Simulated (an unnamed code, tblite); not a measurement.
Cost and result up the ladder for trans-[VBr2(acac)2]- (C₁₀H₁₄Br₂O₄V⁻) (31 atoms). Total charge -1; triplet. Geometry: PBE-D4/def2-SVP.

```xyz
31

V     0.005   -0.003   -0.005
Br    1.601   -1.925    0.366
Br   -1.589    1.921   -0.378
O     1.435    0.996   -0.956
C     2.228    1.878   -0.480
C     3.165    2.512   -1.489
C     2.282    2.275    0.876
C     1.465    1.722    1.890
C     1.610    2.203    3.321
O     0.585    0.815    1.710
H     3.836    3.269   -1.039
H     3.776    1.719   -1.969
H     2.566    2.985   -2.295
H     3.015    3.042    1.163
H     2.399    2.970    3.441
H     1.833    1.337    3.978
H     0.639    2.620    3.661
O    -1.421   -1.000    0.951
C    -2.218   -1.880    0.482
C    -3.146   -2.516    1.498
C    -2.285   -2.274   -0.875
C    -1.472   -1.722   -1.894
C    -1.633   -2.196   -3.325
O    -0.584   -0.822   -1.717
H    -3.839   -3.254    1.050
H    -2.538   -3.014    2.282
H    -3.732   -1.721    2.005
H    -3.024   -3.036   -1.158
H    -2.422   -2.965   -3.439
H    -0.666   -2.608   -3.682
H    -1.870   -1.328   -3.974
```

The unnamed code on 2 threads of AMD EPYC 7R13 on a shared host and a share (18 GiB) of an NVIDIA H100 80GB HBM3; xTB runs through tblite. Times are rough, summed over both states, and most runs start from the orbitals of an earlier one. CAM-B3LYP-D4/def2-TZVP serves as the yardstick here, not as an exact answer. The other state is a doublet.

The xTB rows come from tblite. Single mean-field runs in def2-TZVP are fitted with def2-universal-jkfit.

Raw xTB energies of ions are shifted by several eV, and xTB has no spin-polarisation term.

| level | functions | wall time | vertical IE (eV) | difference from CAM-B3LYP-D4/def2-TZVP (eV) |
| --- | --- | --- | --- | --- |
| GFN2-xTB | 97 | – | 7.56 | 3.73 |
| GFN1-xTB | 111 | – | 7.32 | 3.50 |
| PBE-D4/def2-TZVP (with forces) | 659 | 37 s | 2.63 | -1.19 |
| CAM-B3LYP-D4/def2-TZVP (with forces) | 659 | 40 s | 3.83 | 0.00 |
| r2SCAN-D4/def2-TZVP | 659 | 44 s | 2.98 | -0.85 |
| PBE0-D4/def2-TZVP | 659 | 53 s | 3.49 | -0.34 |
| BHLYP-D4/def2-TZVP | 659 | 53 s | 4.27 | 0.45 |
| B97M-V/def2-TZVP | 659 | 63 s | 3.12 | -0.70 |
